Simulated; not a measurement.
Gas-phase electronic energies from the program, PBE0-D4/def2-TZVP geometries. CCSD(T)/CBS adds triple-zeta CCSD(T) − MP2 to the extrapolated MP2 energy (def2 sets, frozen cores). Functionals use def2-TZVPP. For As outer-core shells are correlated without core-valence functions, which leaves a few kJ/mol of doubt a bond. Scalar relativity is left out up to krypton. One conformer a species, not always the lowest.

Reaction (formal exchange of groups at a B–As bond): `B[AsH]C[SiH3]` + `CC1=CC1` → `BC1=CC1` + `C[AsH]C[SiH3]`

```csv
level,ΔE (kJ/mol)
PBE-D4,-29.0
r2SCAN,-32.0
SCS-MP2/def2-TZVPP,-30.6
CCSD(T)/def2-TZVPP,-29.0
```

Task: What does CCSD(T)/CBS give? (Best estimate.)

Result: Computed: -26.9 kJ/mol. The listed levels differ from it by -2.1, -5.1, -3.7, -2.1 kJ/mol.

Largest T1 diagnostic among the species: 0.014.

In def2-TZVPP, CCSD(T) changes the Hartree–Fock value by −30.0 kJ/mol (the triples alone add −5.9 kJ/mol) and MP2 changes it by −37.2 kJ/mol. From PBE to PBE0 (25 % exact exchange), in def2-TZVPP and without D4, ΔE moves by +5.0 kJ/mol.

CCSD(T)/CBS has its own doubt, a few kJ/mol and more with outer-core shells, so smaller differences from it don't rank the levels.

Wall times of runs on species here (9 to 13 atoms): PBE-D4/def2-TZVPP single point (4 runs), 1.2 to 4.3 s each; CCSD(T)/def2-TZVPP single point (4 runs), 30 s to 4.1 min each. They ran on 2 to 4 threads of various AMD EPYC, Arm Neoverse and Intel Xeon processors. The hosts were shared with other jobs. The program was a development build.
